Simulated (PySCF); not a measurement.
# Two-component Hartree-Fock for Pa⁴⁵⁺ (protactinium, charge +45)

Start: [Kr] 4d10. Calculated with PySCF 2.14 in an even-tempered Gaussian basis (16 s from 6 bohr⁻², ratio 2.8; 14 p from 7.8 bohr⁻², ratio 2.8; 9 d from 7.8 bohr⁻², ratio 2.8; 3 f from 35 bohr⁻², ratio 3): generalised Hartree-Fock with the X2C-1e Hamiltonian and a Gaussian nucleus; one run each with spin-orbit coupling (SO) switched off, then screened by Boettger's factors.

```tsv
spinor shell	electrons	ε, spin-free (eV)	ε, screened SO (eV)	weight of nominal j (screened SO)	rms radius, screened SO (bohr)
1s1/2	2	-115334.7	-115262.4	1.000	0.0155
2s1/2	2	-23311.0	-23288.5	1.000	0.0630
2p1/2	2	-19830.1	-22499.0	1.000	0.0528
2p3/2	4	-19830.1	-18873.1	1.000	0.0622
3s1/2	2	-7445.5	-7438.5	1.000	0.160
3p1/2	2	-6458.3	-7084.0	1.000	0.152
3p3/2	4	-6458.3	-6227.4	1.000	0.169
3d3/2	4	-5572.4	-5675.3	1.000	0.147
3d5/2	6	-5572.4	-5500.2	1.000	0.152
4s1/2	2	-3218.5	-3216.3	1.000	0.329
4p1/2	2	-2857.2	-3054.3	1.000	0.328
4p3/2	4	-2857.2	-2783.1	1.000	0.363
4d3/2	4	-2505.9	-2537.4	1.000	0.346
```

Question: Where does 4d5/2 lie, and what is the 4d spin-orbit splitting (screened SO)?

Answer: At -2483.7 eV, 53.751 eV above 4d3/2.

| quantity | spin-free | screened SO |
| --- | --- | --- |
| E (hartree) | -25877.99603 | -25956.08233 |
| M_J | 0 | 0 |
| ⟨J²⟩ | 0.000 | 0.000 |
| ⟨L²⟩ | 0.000 | 0.222 |
| ⟨S²⟩ | 0.000 | 0.222 |

Breit and QED terms are absent; they matter most for the inner s and p1/2 levels.

Densities and radii are taken from the X2C orbitals without a picture-change correction, which distorts them close to the nucleus.

Without spin-orbit coupling the j labels of p, d and f shells carry no meaning; the spin-free column gives the mean over the occupied spinors of each nl shell.
